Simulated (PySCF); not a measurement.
Does the answer move with the share of exact exchange?

Species: C3H3BN2.
SMILES: `CB(C#N)C#N`

PySCF, def2-SVPD basis, density fitting, gas phase, PBE0-D3(BJ)/def2-SVP geometry; singlet excitations by full TDDFT with frozen cores, triplets by Tamm–Dancoff TDDFT and ionisation energies by ΔSCF, from the lowest of the holes tried. One functional is left out:

```csv
functional,exact exchange (%),HOMO energy (eV),LUMO energy (eV),lowest singlet excitation (eV),lowest triplet excitation (eV),dipole moment (D),mean polarisability (au),vertical ionisation energy (eV)
LDA,0,-9.01,-5.02,4.11,3.85,3.785,60.6,12.00
PBE,0,-8.82,-4.74,4.17,3.86,3.640,59.9,11.78
PBE0,25,-10.27,-3.88,4.66,4.29,3.707,57.2,12.33
BHandHLYP,50,-11.57,-2.84,4.98,4.46,3.747,55.4,12.68
```

**Question.** Predict the row of B3LYP (20 % exact exchange) by straight lines through the other rows, and check it.

**Answer.** 
| property | line | computed | computed − line | PBE0 (25 %), for comparison |
| --- | --- | --- | --- | --- |
| HOMO energy (eV) | -9.98 | -10.02 | -0.04 | -10.27 |
| LUMO energy (eV) | -4.07 | -4.06 | +0.01 | -3.88 |
| lowest singlet excitation (eV) | 4.50 | 4.59 | +0.09 | 4.66 |
| lowest triplet excitation (eV) | 4.13 | 4.28 | +0.15 | 4.29 |
| dipole moment (D) | 3.721 | 3.675 | -0.046 | 3.707 |
| mean polarisability (au) | 58.2 | 57.9 | -0.3 | 57.2 |
| vertical ionisation energy (eV) | 12.22 | 12.27 | +0.05 | 12.33 |

**Question.** Which of these properties follows the share of exact exchange most closely, and which least?

**Answer.** Most closely the HOMO energy, least the dipole moment; the correlations over the tabulated rows are HOMO energy -0.998, LUMO energy 0.993, lowest singlet excitation 0.991, mean polarisability -0.985, lowest triplet excitation 0.977, vertical ionisation energy 0.972, dipole moment 0.235. The HOMO energy moves by -0.532 eV for every 10 %. Functionals with the same share still differ in their other parts: at 0 % LDA and PBE differ by 0.19 eV in it.

Wall times with 9 atoms in the input: TDDFT LDA/def2-SVPD, 45 s; TDDFT PBE0/def2-SVPD, 51 s; TDDFT BHandHLYP/def2-SVPD, 54 s; TDDFT B3LYP/def2-SVPD, 55 s; TDDFT PBE/def2-SVPD, 62 s. They ran on one thread of Intel Xeon 6975P-C. This isn't a like-for-like benchmark. The hosts were shared with other jobs.
